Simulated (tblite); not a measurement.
Species: C₅H₉FO.
Bonds: C1–C2, C2–C3, C2–C4, C4–C5, C5–O6 (double), C5–F7. Hydrogens: H8, H9, H10 on C1; H11 on C2; H12, H13, H14 on C3; H15, H16 on C4.

Computed with GFN2-xTB (tblite), gas phase: L-BFGS steps from a force-field or distance-geometry start until the largest atomic force falls under 0.01 eV/Å.

Step 66: E = -655.8190 eV
```
atom  x, y, z in Å  |  force x, y, z in eV/Å
C1     -0.4827    1.3421    0.3764    0.030  -0.026  -0.015
C2     -0.3406   -0.1774    0.3461    0.077  -0.076   0.023
C3     -1.6303   -0.8774   -0.0789    0.002   0.053   0.042
C4      0.8400   -0.5702   -0.5701    0.089  -0.007   0.034
C5      2.1154   -0.0085   -0.0290    0.056   0.028   0.036
O6      2.6869   -0.2343    0.9795   -0.168  -0.054  -0.080
F7      2.6558    0.9170   -0.8805   -0.018   0.028  -0.073
H8      0.4322    1.7846    0.7654   -0.010   0.065   0.005
H9     -1.3013    1.6373    1.0318    0.007  -0.012  -0.149
H10    -0.6481    1.7361   -0.6271   -0.100  -0.022   0.121
H11    -0.0947   -0.5166    1.3566    0.048  -0.033   0.048
H12    -2.3895   -0.7216    0.6859    0.013  -0.030  -0.046
H13    -1.4624   -1.9493   -0.1841   -0.060   0.105  -0.012
H14    -2.0202   -0.4831   -1.0160    0.138  -0.026  -0.006
H15     0.6793   -0.2117   -1.5896   -0.017  -0.016   0.088
H16     0.9525   -1.6580   -0.5780   -0.087   0.024  -0.017
```

Step 67: E = -655.8234 eV
```
atom  x, y, z in Å  |  force x, y, z in eV/Å
C1     -0.4824    1.3410    0.3805    0.030  -0.066   0.025
C2     -0.3377   -0.1788    0.3491    0.005  -0.032  -0.015
C3     -1.6304   -0.8760   -0.0771    0.046  -0.019  -0.010
C4      0.8412   -0.5670   -0.5711    0.033  -0.025   0.030
C5      2.1174   -0.0058   -0.0331    0.028  -0.024   0.028
O6      2.6820   -0.2345    0.9785   -0.112  -0.003  -0.082
F7      2.6636    0.9121   -0.8898   -0.022   0.000  -0.020
H8      0.4280    1.7847    0.7742    0.031   0.082   0.032
H9     -1.3063    1.6355    1.0257   -0.031  -0.010  -0.063
H10    -0.6462    1.7394   -0.6177   -0.088  -0.014  -0.011
H11    -0.0927   -0.5196    1.3596    0.050  -0.029   0.029
H12    -2.3947   -0.7091    0.6813    0.033  -0.029  -0.083
H13    -1.4648   -1.9509   -0.1718   -0.067   0.132   0.024
H14    -2.0095   -0.4995   -1.0276    0.142   0.009   0.068
H15     0.6769   -0.2074   -1.5886   -0.027   0.003   0.058
H16     0.9480   -1.6552   -0.5837   -0.052   0.025  -0.009
```

Problem. Estimate the geometry and energy of step 68. (The exact step hangs on the optimiser's Hessian estimate; all steps are aligned on step 67, rigid shifts and turns removed.)

Solution. E = -655.8269 eV, largest force 0.137 eV/Å
```
atom  x, y, z in Å  |  force x, y, z in eV/Å
C1     -0.4797    1.3386    0.3823   -0.005  -0.062   0.024
C2     -0.3328   -0.1813    0.3510   -0.037   0.003  -0.009
C3     -1.6289   -0.8729   -0.0744    0.058  -0.038   0.010
C4      0.8432   -0.5685   -0.5730   -0.014  -0.030   0.031
C5      2.1174   -0.0048   -0.0363    0.016  -0.081   0.080
O6      2.6760   -0.2342    0.9789   -0.079   0.033  -0.107
F7      2.6633    0.9108   -0.8930    0.004   0.015  -0.015
H8      0.4250    1.7887    0.7801    0.041   0.074   0.043
H9     -1.3116    1.6284    1.0171   -0.042  -0.001   0.018
H10    -0.6478    1.7418   -0.6118   -0.050  -0.031  -0.084
H11    -0.0883   -0.5208    1.3623    0.056  -0.032   0.008
H12    -2.3979   -0.7006    0.6789    0.057  -0.006  -0.102
H13    -1.4719   -1.9473   -0.1647   -0.032   0.050   0.043
H14    -1.9966   -0.5062   -1.0311    0.098   0.068   0.036
H15     0.6744   -0.2060   -1.5875   -0.031   0.013   0.020
H16     0.9484   -1.6567   -0.5904   -0.040   0.025   0.004
```

The energy changes by -0.0035 eV. The first-order estimate −F·Δx gives -0.0052 eV and the mean of the old and new forces, exact on a quadratic surface, -0.0035 eV. The step makes an angle of 61° with the force vector and moves no atom by more than 0.015 Å.

The cost below is that of the whole relaxation. Hardware: an AMD EPYC 7R43 with one thread, no GPU (shared host). Cost: 0.99 s wall.
